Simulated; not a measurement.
Program: an electronic-structure code.

Input file:

```yaml
crystal:
  periodic: [false, false, false]
  atoms:
    - { symbol: C, position_ang: [-0.945663, -0.412217, 0.890193] }
    - { symbol: B, position_ang: [0.376548, 0.211704, 0.273168] }
    - { symbol: Cl, position_ang: [1.636337, 0.885806, 1.412324] }
    - { symbol: C, position_ang: [0.791147, 0.014638, -1.241685] }
    - { symbol: F, position_ang: [0.061174, 1.298615, -0.903858] }
    - { symbol: H, position_ang: [-1.409217, 0.251352, 1.643087] }
    - { symbol: H, position_ang: [-1.705164, -0.643697, 0.120771] }
    - { symbol: H, position_ang: [-0.700629, -1.360682, 1.405518] }
    - { symbol: H, position_ang: [0.17661, -0.567886, -1.965092] }
    - { symbol: H, position_ang: [1.801957, 0.271266, -1.631526] }
basis:
  gaussian: { orbitals: STO-3G }
hamiltonian:
  xc: pbe
  dispersion: d4
neb:
  order_check: false
  images: 7
  f_tol: 0.03
  max_iterations: 8
  initial_path: linear
  final_atoms:
    - { symbol: C, position_ang: [-0.945663, -0.412217, 0.890193] }
    - { symbol: B, position_ang: [0.376548, 0.211704, 0.273168] }
    - { symbol: Cl, position_ang: [1.636337, 0.885806, 1.412324] }
    - { symbol: C, position_ang: [0.791147, 0.014638, -1.241685] }
    - { symbol: F, position_ang: [0.061174, 1.298615, -0.903858] }
    - { symbol: H, position_ang: [-1.409217, 0.251352, 1.643087] }
    - { symbol: H, position_ang: [-1.705164, -0.643697, 0.120771] }
    - { symbol: H, position_ang: [-0.700629, -1.360682, 1.405518] }
    - { symbol: H, position_ang: [0.17661, -0.567886, -1.965092] }
    - { symbol: H, position_ang: [1.801957, 0.271266, -1.631526] }
```

Launched with:

```bash
$ dft run input.yaml --threads 1 --pin off --max-ram 2048MiB --backend cpu --events-out ev --progress --plain --runs-dir out
```

Problem. What does the program answer?

Solution. The program refused the input.

```
Error: invalid value for `neb.final_atoms`: is identical to crystal.atoms — the two endpoints must differ for a path to exist
```

Timing: the PBE-D4/STO-3G path search behind this (10 atoms in its input) lasted 0.02 s of wall time on one thread of AMD EPYC 9R45 (Zen 5). The host was shared with other jobs. The program was a development build.
